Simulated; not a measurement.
Four-centre ligand exchange

Start structure (CH$_{4}$BClF$_{2}$, closed shell), relaxed at PBE0-D4/def2-TZVP:

```
atom    x (Å)    y (Å)    z (Å)
  B1  -0.9898  -0.3860   0.2030
  C2  -0.3881   0.9713  -0.2636
  F3  -1.3844  -1.3108  -0.6572
  F4  -1.2022  -0.6565   1.4807
  H5   2.7573  -0.8126   0.0040
 Cl6   1.9966  -1.7712   0.3775
  H7   0.2804   1.3983   0.4850
  H8   0.1334   0.8786  -1.2171
  H9  -1.2032   1.6889  -0.4123
```

The step: CH₃BF₂ ([CH3][B]([F])[F]) + HCl → BClF₂ ([F][B]([F])[Cl]) + CH₄; bonds formed: B1–Cl6, C2–H5; bonds broken: B1–C2, H5–Cl6. Basis: def2-TZVPP and def2-QZVPP; cores frozen in the correlated methods. Extrapolation: Hartree–Fock as exp(−7.88 √X), correlation as X^−2.97. Energies below are by CCSD(T) at an estimated basis limit (MP2 extrapolated from triple and quadruple zeta, plus CCSD(T) − MP2 in triple zeta).

Problem. What are the electronic barrier and the energy of the step, from the start structure to the end structure? (An estimate is asked for; the value comes from the calculation.)

Solution. The calculation gives: Barrier 1.563 eV; step energy -0.656 eV (downhill); reverse barrier, their difference, 2.219 eV. Barrier and step energy count from the start structure, the reverse barrier from the end structure.

The saddle point: One imaginary mode of 1027i cm⁻¹.
```
  pair  start (Å)  saddle (Å)  end (Å)
B1–Cl6       3.30        2.14     1.74
 C2–H5       3.63        1.39     1.09
 B1–C2       1.56        1.72     3.47
H5–Cl6       1.28        1.57     3.22
```

Zero-point energy (harmonic, PBE0-D4): ZPE is 1.462 eV at the start and 1.453 eV at the saddle, so the barrier goes from 1.563 to 1.555 eV.

The T1 diagnostic stays at or below 0.012. The start structure is not quite a true minimum (one mode of 57i cm⁻¹). The end structure is not quite a true minimum (one mode of 55i cm⁻¹).

Hydrogen chloride, the by-product of chloride precursors, can attack films and sites by steps of this kind.

Labels in which every atom is bracketed show which atoms are joined, not bond orders.

For scale, one of the runs: CCSD(T)/def2-TZVPP, 222 basis functions, launched by `dft run in.yaml --threads 4 --pin off --events-out ev --progress --plain --max-ram 9574MiB`. Time: 81 s of wall clock on 4 CPU threads of an Intel Xeon; the host was shared. Peak host memory: 3.7 GiB.
